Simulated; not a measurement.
Species: Bh2+. Configuration: [Rn] 5f14 6d(up 2, down 2) 7s(up 0.5, down 0.5) (fractional occupations, a model configuration). Calculated with a radial shooting solver on a logarithmic mesh with Libxc functionals: scalar-relativistic Kohn-Sham, SCAN, spin-polarised, spherical densities, finite nucleus; meta-GGA in the generalised Kohn-Sham scheme; Fermi nuclear charge, rms radius 5.97 fm (estimated from 0.836 A^(1/3) + 0.57 fm). Some entries of the table are withheld. Estimate them.

orbital  occ.  eigenvalue (eV)  <1/r> (bohr^-1)
1s          2        -170048.9            166.9
2s          2        -33912.64            39.45
2p          6        -26281.65              (1)
3s          2        -8997.715            14.22
3p          6        -6941.432            11.51
3d         10        -5563.893            10.43
4s          2        -2520.014            6.223
4p          6        -1852.005            5.198
4d         10              (2)            4.664
4f         14        -817.7964            4.311
5s          2        -632.6980            2.912
5p          6        -414.8161            2.431
5d         10        -227.0885            2.067
6s          2        -115.3952            1.273
6p          6         -62.4094           0.9708
5f         14         -55.1915            1.579
7s          1         -23.1470           0.5021
6d          4         -21.9452              (3)

Answer. 
(1) 2p <1/r> (bohr^-1): 29.47
(2) 4d eigenvalue (eV): -1324.726
(3) 6d <1/r> (bohr^-1): 0.6483

Timing: the run behind this took 0.34 s on one thread (processor not recorded).
